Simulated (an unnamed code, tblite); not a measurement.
Cost and result up the ladder for the cluster BeC4 (5 atoms). Charge 0, multiplicity 1. Geometry: PBE0-D4/def2-TZVP.

```csv
atom,x (Å),y (Å),z (Å)
Be1,0.661,0.489,-0.424
C2,-0.690,0.055,-1.460
C3,-0.109,-0.330,0.908
C4,0.984,0.163,1.272
C5,-0.846,-0.377,-0.296
```

The unnamed code on 4 threads of Arm Neoverse V1 on a shared host; xTB runs through tblite. Times are rough, summed over both states, and most runs start from the orbitals of an earlier one. RPA@PBE/def2-TZVP serves as the yardstick here, not as an exact answer. The other state is a quintet at its own geometry, which has other bonds, so the gap mixes isomer and spin.

The xTB rows come from tblite. LC-ωPBE has ω = 0.4 bohr⁻¹. Correlated methods freeze 4 core orbitals. The structure comes from a short search, and lower isomers may exist.

Run but left out: HF/STO-3G (singlet: restricted singlet, unstable in another Hartree–Fock run and untested here); HF/def2-TZVP, HF/def2-TZVPP (singlet: restricted singlet, unstable towards broken spin symmetry); B2PLYP/def2-TZVP, MP2/def2-TZVP, MP2/def2-TZVPP (quintet: ⟨S²⟩ 6.17 to 6.47, where a pure state has 6.00).

Correlated methods converge slowly with the basis.

xTB has no spin-polarisation term.

```json
{"level": "GFN1-xTB", "functions": "20", "wall time": "–", "quintet − singlet (eV)": "4.40", "difference from RPA@PBE/def2-TZVP (eV)": "0.57", "remarks": "–"}
{"level": "GFN2-xTB", "functions": "20", "wall time": "–", "quintet − singlet (eV)": "3.77", "difference from RPA@PBE/def2-TZVP (eV)": "-0.06", "remarks": "–"}
{"level": "PBE-D4/def2-TZVP", "functions": "143", "wall time": "2.4 s", "quintet − singlet (eV)": "3.66", "difference from RPA@PBE/def2-TZVP (eV)": "-0.17", "remarks": "–"}
{"level": "PBE0-D4/def2-TZVP (with forces)", "functions": "143", "wall time": "2.8 s", "quintet − singlet (eV)": "3.42", "difference from RPA@PBE/def2-TZVP (eV)": "-0.41", "remarks": "–"}
{"level": "BHLYP-D4/def2-TZVP", "functions": "143", "wall time": "2.9 s", "quintet − singlet (eV)": "3.28", "difference from RPA@PBE/def2-TZVP (eV)": "-0.55", "remarks": "spin-contaminated (⟨S²⟩ 6.14) (quintet)"}
{"level": "LC-ωPBE/def2-TZVP", "functions": "143", "wall time": "3 s", "quintet − singlet (eV)": "3.40", "difference from RPA@PBE/def2-TZVP (eV)": "-0.43", "remarks": "spin-contaminated (⟨S²⟩ 6.15) (quintet)"}
{"level": "CAM-B3LYP-D4/def2-TZVP", "functions": "143", "wall time": "3.1 s", "quintet − singlet (eV)": "3.61", "difference from RPA@PBE/def2-TZVP (eV)": "-0.22", "remarks": "–"}
{"level": "RPA@PBE/def2-TZVP", "functions": "143", "wall time": "3.6 s", "quintet − singlet (eV)": "3.83", "difference from RPA@PBE/def2-TZVP (eV)": "0.00", "remarks": "–"}
{"level": "r2SCAN-D4/def2-TZVP", "functions": "143", "wall time": "4.9 s", "quintet − singlet (eV)": "3.27", "difference from RPA@PBE/def2-TZVP (eV)": "-0.56", "remarks": "–"}
{"level": "B97M-V/def2-TZVP", "functions": "143", "wall time": "9.1 s", "quintet − singlet (eV)": "3.57", "difference from RPA@PBE/def2-TZVP (eV)": "-0.26", "remarks": "–"}
{"level": "CCSD(T)/def2-TZVPP", "functions": "143", "wall time": "46 s", "quintet − singlet (eV)": "3.89", "difference from RPA@PBE/def2-TZVP (eV)": "0.06", "remarks": "large T1 (0.024) (singlet), large T1 (0.049) (quintet), restricted SCF unstable (singlet), spin-contaminated (⟨S²⟩ 6.47) (quintet)"}
```
